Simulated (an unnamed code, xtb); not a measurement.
One start relaxed at several levels (xtb for GFN2-xTB, else the unnamed code in def2-TZVPD; the unnamed code runs restricted): [Al(OH)4]− (intended: SMILES [OH][Al-]([OH])([OH])[OH]), all coordinates scaled by 0.88.

```xyz
9

Al    -0.0052     0.0228     0.0275
O      0.1005     0.6468    -1.3777
H     -0.1558     0.2237    -2.0486
O      0.3082     1.1509     1.0235
H     -0.1121     1.8656     0.9425
O     -1.4196    -0.5687     0.1772
H     -1.5037    -1.2919     0.5853
O      0.9941    -1.1228     0.2718
H      1.7938    -0.9265     0.3985
```
Charge -1, spin multiplicity 1.

Bonds are judged by distance (1.2 times the sum of covalent radii, 1.32 for bridging hydrogen, 1.5 where pieces are held stiffly; atoms across a flat four-ring of two O, N, S or halogen bridges, and doubly bridged s-block atoms, are not joined).

```
level     first stationary point  lowering from it (kcal/mol)  final structure  point group  Al–O bonds (Å)  O–H bonds (Å)  lowest mode (cm⁻¹)  rough cost (core-s, shared machine)
--------  ----------------------  ---------------------------  ---------------  -----------  --------------  -------------  ------------------  -----------------------------------
GFN2-xTB                 minimum                          0.0       same bonds           D2           1.749          0.947                 149                                    -
PBE                      minimum                          0.0       same bonds           S4           1.791          0.969                 127                                  500
PBE0                     minimum                          0.0       same bonds           S4           1.772          0.957                 128                                  900
```
